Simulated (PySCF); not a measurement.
Ga(F)2(vinyl) (C2H3F2Ga), SMILES [F][Ga]([CH]=C)[F].

The structure is a stationary point at TPSSh-D3(BJ)/def2-SVP. The structure was generated by enumeration; whether it is a known compound was not checked. One conformer was computed; it need not be the lowest.

Two levels are set side by side: TDDFT-PBE/def2-SVPD (PySCF) and TDDFT-ωB97X/def2-SVPD (PySCF). Vertical, same geometry. The lowest singlet is HOMO−1→LUMO 98 % with PBE and HOMO−1→LUMO 93 % with the other functional; states are paired by order. Differences are taken from unrounded values.

| quantity | TDDFT-ωB97X |
|---|---|
| lowest singlet excitation (eV) | 6.33 |
| lowest triplet excitation (TDA) (eV) | 4.18 |
| first bright state (f over 0.05) (eV) | 6.81 |
| its oscillator strength | 0.30 |

Task: What does TDDFT-PBE give, and how far is it from TDDFT-ωB97X? (An estimate is asked for; the answer gives what the named calculation found.)

Result: 
| quantity | TDDFT-PBE | TDDFT-PBE minus TDDFT-ωB97X |
|---|---|---|
| lowest singlet excitation (eV) | 5.55 | -0.77 |
| lowest triplet excitation (TDA) (eV) | 4.16 | -0.02 |
| first bright state (f over 0.05) (eV) | 6.17 | -0.64 |
| its oscillator strength | 0.08 | -0.22 |

Functionals without exact exchange tend to place singlet excitations lower, as here. Differences between two approximate levels are no errors against the true value.

Rough cost on one machine, each run with all the roots and properties that it gave: TDDFT-ωB97X against TDDFT-PBE about 8 times.
